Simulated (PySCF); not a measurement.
Someone meant to run PySCF with WB97X/6-31G* on C₂H₈N (SMILES C[NH2+]C), charge +1, singlet, at a GFN2-xTB geometry.

PySCF was given this input:
```python
from pyscf import gto, scf, dft

mol = gto.M(
    atom='''
C    -0.023338   -0.271784    1.230585
N     0.034590    0.545347    0.000809
C    -0.010957   -0.268915   -1.231388
H     0.819179   -0.960237    1.258291
H     0.012591    0.363547    2.113141
H    -0.946327   -0.848242    1.249543
H     0.899931    1.100480    0.005808
H     0.831804   -0.957312   -1.252223
H     0.033839    0.368471   -2.112054
H    -0.933702   -0.845316   -1.260971
H    -0.753675    1.205377   -0.002386
''',
    basis='6-31g*',
    charge=1,
    spin=0,
    verbose=3,
)

mf = dft.RKS(mol)
mf.xc = 'wb97x'
mf.omega = 0
mf.kernel()
```

It wrote (shortened):

```
converged SCF energy = -148.853508494236
```

**Question.** Diagnose this run.

**Answer.** mf.omega = 0 was set on a range-separated functional. The run ends without an error, but with the wrong result: -148.85351 Eh against -135.49067 Eh for the correct input (-13.36 Eh). Mend: drop the line.
```diff
 mf.xc = 'wb97x'
-mf.omega = 0
 mf.kernel()
```
